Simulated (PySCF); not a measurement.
Species: SeB11H11, charge 0, multiplicity 1, gas phase. Level: ωB97X-D3(BJ)/def2-SVPD // PBE0-D3(BJ)/def2-SVP (PySCF). The geometry has C5v symmetry (within 0.05 Å) and had no frequency check at the DFT level, so a distortion to lower symmetry isn't ruled out. 1 Ha = 27.2114 eV.

```tsv
state (all at the geometry of the parent)	total energy (Ha)
parent, N electrons	-2681.45988
N − 1 electrons	-2681.05286
N + 1 electrons	-2681.47363
```

### Question
Work out the vertical ionisation energy, the vertical electron affinity, and from them the chemical potential μ = −(IE + EA)/2, the hardness η = IE − EA and the electrophilicity μ²/(2η).

### Answer
IE = E(N − 1) − E(N) = 0.40702 Ha = 11.08 eV. EA = E(N) − E(N + 1) = 0.01375 Ha = 0.37 eV. Both are measured against an electron at rest far away. Fundamental gap IE − EA = 10.71 eV. μ = −(11.08 + 0.37)/2 = -5.72 eV. η = 10.71 eV. μ²/(2η) = 1.53 eV.
